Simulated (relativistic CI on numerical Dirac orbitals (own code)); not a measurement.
**What each ingredient does to the levels of Bh43+**

Base calculation: Dirac-Coulomb-Breit CI, KLI orbitals optimised for each configuration, model QED (radiative potential, 1s self-energy scaled to tabulated hydrogen-like ionisation energies), unscaled Slater integrals.

CI space (outside the closed core [Kr] 4d10): 4f14.5s2.5p2, 4f14.5s.5p3, 4f14.5s2.5p.5d, 4f14.5p4, 4f14.5s2.5d2, 4f14.5s2.5p.5f, 4f14.5s.5p2.5d, 4f14.5s2.5p.5g, 4f14.5s2.5f2, 4f14.5s.5p2.5f, 4f14.5p2.5d2, 4f12.5s2.5p4, 4f14.5s2.5d.5f, 4f14.5s.5p2.5g, 4f14.5p3.5d, 4f14.5s.5p.5d2, 4f13.5s2.5p3, 4f14.5s2.5p.6s, 4f14.5s2.5g2, 4f13.5s.5p4, 4f14.5s2.5d.6s, 4f14.5p2.5f2, 4f14.5s2.5d.5g, 4f14.5s2.5p.6p, 4f14.5p3.5f, 4f14.5s.5p.5d.5f, 4f14.5s2.5f.6s, 4f14.5p3.6s, 4f13.5s.5p3.5d, 4f14.5s.5p.5d.6s, 4f13.5s2.5p.5d2, 4f14.5s.5p2.6s, 4f14.5p2.5g2, 4f14.5s2.5p.6d, 4f13.5s2.5p2.5d, 4f14.5s2.5f.5g. Levels of other configurations are missing.

Variants: (1) one mean potential for all configurations. Shifts of the energy above 4f14.5s2.5p2 3P_0, in eV, for the lowest level and the first level of each name with at least 55 % of one term (blank where a level changes its place among those of its configuration and J or its character, or is not in the variant):

```csv
Level,Base,Δ(1)
4f14.5s2.5p2 3P_0,0.000,0.000
4f14.5s2.5p2 3P_1,193.234,-0.024
4f14.5s2.5p2 1D_2,196.619,-0.024
4f14.5s2.5p.5d 3F°_2,346.650,-0.150
4f14.5s2.5p2 3P_2,392.607,-0.048
4f14.5s2.5p2 1S_0,400.256,-0.050
4f14.5s.5p3 3D°_3,490.806,-0.088
4f14.5s.5p3 3P°_0,495.198,-0.091
4f14.5s.5p3 1D°_2,503.139,-0.093
4f14.5s2.5p.5d 3P°_0,553.838,-0.146
4f14.5s2.5p.5d 3P°_1,554.143,-0.147
4f14.5s2.5p.5f 3G_3,573.882,-0.278
4f14.5s2.5p.5d 3F°_4,578.315,-0.148
4f14.5s2.5p.5d 3D°_3,593.760,-0.147
```

At this charge energies of transitions that change n are usually good to better than 1 %, and those within a shell (Δn = 0) to a few per cent.

Ionisation energy from the two ground configurations alone: base 1884.64 eV.

LS names give the leading component of a level, which can be under half, so a name can repeat, a term be missing and a line seem to break the LS rules.

Timing: of two timed runs behind this, the shorter took 1.9 s of wall time and the longer 3.2 s, on one thread (processor not recorded).
